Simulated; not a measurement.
A geometry optimisation was started from the structure below. C5H4O (intended: SMILES O=C1C=CC=C1), flat start with 0.12 A of noise.

```xyz
10

O      2.8572    -0.1247     0.1213
C      1.0481    -0.0606     0.0369
C      0.3123     1.1198     0.0402
C     -1.2139     0.8091    -0.0508
C     -0.9142    -0.7831    -0.0699
C      0.2690    -1.1264     0.0447
H      0.7394     2.2321     0.1448
H     -2.0290     1.4510    -0.1782
H     -1.7778    -1.4163     0.0298
H      0.7088    -2.1010    -0.1188
```
Charge 0, spin multiplicity 1.

Describe the outcome of relaxing it with PBE0-D3(BJ)/def2-TZVP, restricted.

After 9 energy evaluations the energy has fallen by 7.53 eV and the intended bonds are there. The end point (C2v): minimum.

Final geometry:
```xyz
10

O      2.4151     0.0078     0.1038
C      1.2136     0.0040     0.0509
C      0.3043     1.1995     0.0345
C     -0.9458     0.7439    -0.0258
C     -0.9398    -0.7502    -0.0534
C      0.3140    -1.1975    -0.0099
H      0.6556     2.2195     0.0681
H     -1.8511     1.3358    -0.0522
H     -1.8403    -1.3479    -0.1018
H      0.6742    -2.2149    -0.0142
```

Bonds are judged by distance (1.2 times the sum of covalent radii, 1.32 for bridging hydrogen, 1.5 where pieces are held stiffly; atoms across a flat four-ring of two O, N, S or halogen bridges, and doubly bridged s-block atoms, are not joined).
